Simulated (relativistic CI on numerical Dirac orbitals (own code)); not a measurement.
# Sensitivity of the levels of Ts⁵⁹⁺ to α and to the nuclear radius

Calculated at this level of theory: Dirac-Coulomb-Breit CI, orbitals from a KLI potential per configuration, derivatives by finite differences, unscaled Slater integrals, QED left out (own radial code, finite nucleus).

Configurations in the expansion (outside the closed core [Ar] 3d10 4s2): 4p6 4d10 4f12, 4p6 4d9 4f13, 4p6 4d10 4f11 5s, 4p6 4d8 4f14, 4p6 4d10 4f10 5s2, 4p5 4d10 4f13, 4p6 4d10 4f11 5p, 4p6 4d9 4f11 5s2. Levels of other configurations are missing.

With x = (α/α₀)² − 1 an excitation energy changes as ω = ω₀ + qx; K = 2q/ω₀ is the relative enhancement. Terms are leading LS components, so labels can repeat. The field-shift factor is F = δν/δ⟨r²⟩ for the transition from the lowest level.

Lowest level 4p6 4d10 4f12 3H_6.

| Level | ω₀ (cm⁻¹) | q (cm⁻¹) | K | F (GHz/fm²) |
| --- | --- | --- | --- | --- |
| 4p6 4d10 4f12 3F_4 | 17704 | 381.8 | 0.0431 | 1.46 |
| 4p6 4d10 4f12 1D_2 | 91343 | 4483 | 0.0982 | 11 |
| 4p6 4d10 4f12 3P_0 | 211844 | 12090 | 0.114 | 28.9 |
| 4p6 4d10 4f12 3H_5 | 385219 | 359100 | 1.86 | 213 |
| 4p6 4d10 4f12 1G_4 | 409126 | 360200 | 1.76 | 215 |
| 4p6 4d10 4f12 3F_3 | 416079 | 362400 | 1.74 | 217 |
| 4p6 4d10 4f12 3P_2 | 480267 | 363400 | 1.51 | 225 |
| 4p6 4d10 4f12 1I_6 | 491110 | 350700 | 1.43 | 221 |
| 4p6 4d10 4f12 3P_1 | 523974 | 366200 | 1.4 | 230 |
| 4p6 4d10 4f12 3H_4 | 791849 | 719800 | 1.82 | 429 |
| 4p6 4d10 4f12 3F_2 | 852929 | 720200 | 1.69 | 434 |
| 4p6 4d10 4f12 1S_0 | 1002278 | 719300 | 1.44 | 452 |
| 4p6 4d10 4f11 5s 5I°_8 | 3943872 | -7.61e+06 | -3.86 | 65600 |

At this charge energies of transitions that change n are usually good to better than 1 %, and those within a shell (Δn = 0) to a few per cent.
